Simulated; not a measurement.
All-electron atom: Mo3+ in [Ar] 3d10 4s2 4p4 4d3 4f2 (not the ground configuration). All-electron calculation, Dirac Kohn-Sham, PBE, spin-unpolarised, spherical densities, finite nucleus; open shells fill j = l - 1/2 first; Fermi nuclear charge, rms radius 4.4091 fm. Program: a radial shooting solver on a logarithmic mesh with Libxc functionals.

Spin-orbit splittings of the eigenvalues, e(l+1/2) - e(l-1/2), with zeta = 2 splitting/(2l+1) and mean radii in bohr:

shell  occ.  splitting (eV)  zeta (eV)  <r> j=l-1/2  <r> j=l+1/2
2p        6           106.6      71.07       0.1307       0.1353
3p        6           17.60      11.73       0.4227       0.4332
3d       10           3.339      1.336       0.4120       0.4154
4p        4           2.807      1.871        1.154        1.179
4d        3          0.3617     0.1447        1.454        1.464
4f        2        0.005024   0.001435        3.044        3.046
5p        0          0.5005     0.3337        2.841        2.892

Timing: the calculation behind this took 0.16 s of wall time on one thread of Intel Xeon Platinum 8488C. The host was shared with other jobs.
